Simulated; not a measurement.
`CC(C)(C)[O][Ga]([Cl])[Cl]` + H₂ → `[Cl][GaH][Cl]` + tert-butanol  (hydrogenolysis of a Ga–O bond)

Program: an electronic-structure code. Geometries: PBE0-D4/def2-TZVP. ΔE: electronic, gas phase. CCSD(T)/CBS is the MP2 limit (def2-TZVPP, def2-QZVPP) plus CCSD(T) − MP2 in def2-TZVPP, frozen cores. This one scheme is used for every species. Functionals use def2-TZVPP. B3LYP here is the variant with VWN-RPA as its local correlation; programs differ in this. HSE06 is defined as in plane-wave codes. For Ga outer-core shells are correlated without core-valence functions, which leaves a few kJ/mol of doubt a bond. Scalar relativity is left out up to krypton. Each species was taken in one conformer, which may not be the lowest.

```tsv
level	ΔE (kJ/mol)	difference from CCSD(T)/CBS
PBE-D4	29.7	-5.5
revPBE-D4	35.6	0.4
r2SCAN-D4	33.9	-1.3
PBE0-D4	24.6	-10.6
B3LYP-D4	34.0	-1.2
r2SCANh-D4	31.4	-3.8
HSE06-D4	24.4	-10.8
ωB97M-V	26.3	-8.9
HF/def2-QZVPP	4.6	-30.6
MP2/CBS(def2)	44.1	8.9
CCSD(T)/CBS	35.2	0
```

Largest T1 diagnostic among the species: 0.012.

Leaving LDA and LC-ωPBE aside and taking each functional with its dispersion term where it has one, the values, not all of them listed here, spread over 16.7 kJ/mol, from B97M-V to BLYP-D4. LDA lies +7.6 kJ/mol from PBE without D4. The D4 term adds +20.9 kJ/mol with B3LYP and +12.2 kJ/mol with PBE0; it sums over pairs of atoms, weighted by their polarisabilities, and B3LYP, whose exchange is more repulsive, gets the larger term. From r2SCAN to r2SCAN0 (25 % exact exchange), in def2-TZVPP and without D4, ΔE moves by −6.7 kJ/mol.

CCSD(T)/CBS has its own doubt, a few kJ/mol and more with outer-core shells, so smaller differences from it don't rank the levels.

Wall-clock times of runs on species here (2 to 17 atoms): CCSD(T)/def2-QZVPP single point, 0.15 s on 2 threads; PBE0-D4/def2-TZVPP single point (4 runs), 0.05 to 7 s each on 2 to 4 threads, plus one NVIDIA H100 GPU for one of the runs; B97M-V/def2-TZVPP single point (4 runs), 0.15 to 13 s each on 2 to 4 threads, plus one NVIDIA H100 GPU for one of the runs; PBE0-D4/def2-TZVP vibrational analysis (2 runs), 0.15 to 53 s each on 2 threads. The processor was Arm Neoverse V1 (where recorded). Some hosts and some GPUs were shared, and the program was a development build.
